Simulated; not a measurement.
All-electron atom: No I in [Rn] 5f14 7s2. All-electron calculation, scalar-relativistic Kohn-Sham, PBE, spin-polarised, spherical densities, point nucleus; hard spherical wall at 2.5 bohr. Program: a radial shooting solver on a logarithmic mesh with Libxc functionals.

Unscreened Slater integrals over Kohn-Sham orbitals (hartree). They are taken over the spin-up orbitals. Empty in this configuration: 6d.

F0(7s,7s): 0.56771
F0(7s,5f): 0.66576
G3(7s,5f): 0.089846
F0(7s,6p): 0.59563
G1(7s,6p): 0.10207
F0(7s,6s): 0.62990
G0(7s,6s): 0.061197
F0(7s,6d): 0.57058
G2(7s,6d): 0.16387
F0(5f,5f): 0.89487
F2(5f,5f): 0.44765
F4(5f,5f): 0.29246
F6(5f,5f): 0.21467
F0(5f,6p): 0.71914
F2(5f,6p): 0.32608
G2(5f,6p): 0.20855
G4(5f,6p): 0.15787
F0(5f,6s): 0.80089
G3(5f,6s): 0.25225
F0(5f,6d): 0.66296
F2(5f,6d): 0.27304
F4(5f,6d): 0.15961
G1(5f,6d): 0.14452
G3(5f,6d): 0.12479
G5(5f,6d): 0.099536
F0(6p,6p): 0.64527
F2(6p,6p): 0.37180
F0(6p,6s): 0.68670
G1(6p,6s): 0.43822
F0(6p,6d): 0.60947
F2(6p,6d): 0.34564
G1(6p,6d): 0.40025
G3(6p,6d): 0.26849
F0(6s,6s): 0.74794
F0(6s,6d): 0.63829
G2(6s,6d): 0.23291
F0(6d,6d): 0.58398
F2(6d,6d): 0.34505
F4(6d,6d): 0.24936

Time and hardware: the calculation behind this took 0.51 s of wall time on one thread (processor not recorded).
